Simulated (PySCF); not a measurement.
Problem. Give a GFN2-xTB geometry of `OC(C(F)(F)F)C(F)(F)F`.

Solution. 
Z-matrix in Å and degrees, rows numbered from 1:
```
O 
C   1  1.3862
C   2  1.5457  1  111.87
F   3  1.3327  2  111.81  1  -166.10
F   3  1.3441  2  108.71  1   -48.26
F   3  1.3267  2  113.82  1    71.08
C   2  1.5415  1  106.86  3   121.53
F   7  1.3373  2  111.06  1  -174.65
F   7  1.3254  2  112.82  1   -53.65
F   7  1.3322  2  110.30  1    66.94
H   1  0.9674  2  111.25  3    56.01
H   2  1.1048  1  113.11  3  -120.83
```

Of the pairs four or more bonds apart, F5···H11 is among the closest relative to their van der Waals radii: 2.37 Å, 89 % of the sum of Bondi's values. O1 (alcohol oxygen) is bent (angle 111.3°).

The geometry is computed with GFN2-xTB (gas phase).

Point group: C1 (no symmetry element, even within 0.4 Å). Whether it is a minimum is left open (no frequencies). One conformer, not necessarily the lowest (H–O1–C2–C3 56°).

Cost: the PBE0/pcSseg-1 NMR shielding run behind this (12 atoms in its input) took 21 s (wall time) on one thread (processor not recorded).
